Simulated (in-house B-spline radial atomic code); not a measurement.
Configurations of the lawrencium ion Lr⁴⁺, with energies counted from [Rn] (5f5/2)6 (5f7/2)7. Computed with a radial B-spline atomic code at the basis-set limit: Dirac-Hartree-Fock, average of each configuration as written, Fermi nucleus of rms radius 5.94651 fm. Energies include first-order Breit, QED and recoil terms.

Occupations are held fixed; configurations that lie above the ionisation limit could autoionise.

| configuration | E - E(ref) (eV) | highest orbital | its <r> (bohr) |
| --- | --- | --- | --- |
| [Rn] (5f5/2)4 (5f7/2)8 10s1 | 55.576 | 10s1/2 | 10.77 |
| [Rn] (5f5/2)4 (5f7/2)8 (9d5/2)1 | 55.828 | 9d5/2 | 10.52 |
| [Xe] 4f14 (5d3/2)3 (5d5/2)6 (5f5/2)6 (5f7/2)7 6s2 6p6 (6g7/2)1 | 222.18 | 6g7/2 | 8.67 |
| [Xe] (4f5/2)6 (4f7/2)7 5d10 (5f5/2)5 (5f7/2)8 (5g9/2)1 6s2 6p6 | 700.64 | 5g9/2 | 5.423 |
| [Xe] (4f5/2)6 (4f7/2)7 5d10 (5f5/2)5 (5f7/2)8 6s2 6p6 (6g9/2)1 | 704.79 | 6g9/2 | 8.667 |
| [Xe] (4f5/2)5 (4f7/2)8 5d10 (5f5/2)6 (5f7/2)7 6s2 6p6 (10g7/2)1 | 729.43 | 10g7/2 | 27.73 |

(1) Order these further configurations by energy, lowest first.
A. [Xe] 4f14 (5d3/2)4 (5d5/2)5 (5f5/2)6 (5f7/2)7 6s2 6p6 10s1
B. [Rn] (5f5/2)5 (5f7/2)7 (7p1/2)1
C. [Rn] (5f5/2)5 (5f7/2)7 (8d5/2)1
D. [Rn] (5f5/2)6 (5f7/2)6 (8p1/2)1
E. [Rn] (5f5/2)5 (5f7/2)8

(2) How far above the reference does [Xe] (4f5/2)6 (4f7/2)7 5d10 (5f5/2)5 (5f7/2)8 6s2 6p6 (10p3/2)1 lie?

## Answers

(1) E (2.5716 eV), B (29.263 eV), D (40.843 eV), C (49.469 eV), A (203.53 eV).

(2) 706.08 eV; its least bound orbital is 10p3/2 with <r> = 12.28 bohr.

Run times: 13 timed runs behind this took 1.8 to 4 s of wall time each (median 2 s), on one thread (processor not recorded).
